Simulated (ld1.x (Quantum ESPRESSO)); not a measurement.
**Transferability test, TM potential for chlorine**

```json
{
 "Element": "chlorine",
 "Generator": "ld1.x (Quantum ESPRESSO) 7.5",
 "Type": "norm-conserving Troullier–Martins (Kleinman–Bylander form)",
 "Functional": "PBEsol",
 "Relativity": "non-relativistic",
 "Frozen core": "[He]",
 "Valence charge": "15",
 "Reference configuration": "2s2 2p6 3s1.5 3p5.5",
 "Partial waves": "2s (bound): rc 0.55 bohr; 2p (bound): rc 0.45 bohr; 3d channel at 0.25 Ry: rc 0.55 bohr",
 "Local potential": "all-electron potential smoothed inside 0.35 bohr (lloc = -1)",
 "Core correction": "Bessel-smoothed model core inside 0.30 bohr"
}
```

Occupied shells without a wave of their own: 3p, 3s. They enter only through the test configuration that unscreens the potential, and ld1.x also counts them in the model core charge.

Energies are relative to the spin-unpolarised reference configuration 2s2 2p6 3s1.5 3p5.5; without spin polarisation the order of configurations can differ from experiment.

ld1.x takes every shell without a wave as core, so the model core holds the 3p, 3s electrons as well and exchange and correlation see them twice. This cancels in the reference configuration, but the file is broken for other ones, and its errors say nothing about a proper core correction.

```
valence configuration  charge  ΔE all-electron (eV)  error AE − PS (meV)
      2s2 2p6 3s2 3p5       0                -5.953                 +163
      2s2 2p6 3s2 3p4      +1                 7.897                  +82
      2s2 2p6 3s2 3p3      +2                33.307                 -255
    2s2 2p6 3s2 3p4.5    +0.5                -0.382                 +152
      2s2 2p6 3s2 3p1      +4               123.759                -1910
      2s2 2p6 3s2 3p2      +3                71.568                 -895
      2s1 2p6 3s2 3p5      +1               261.138                 -112
```

Levels in the configuration 2s2 2p6 3s2 3p5:

| level | all-electron (eV) | pseudo (eV) |
| --- | --- | --- |
| 2s | -250.476 | -250.435 |
| 2p | -191.361 | -191.303 |
| 3s | -20.455 | -20.739 |
| 3p | -8.576 | -8.541 |

A Bessel basis up to 400 Ry misses an occupied level by 0.21 Ry, so cutoffs and ghosts were not judged. The potential misses its own reference levels by up to 0.3 eV.

Run time: the run behind this took 0.89 s on one thread (processor not recorded).
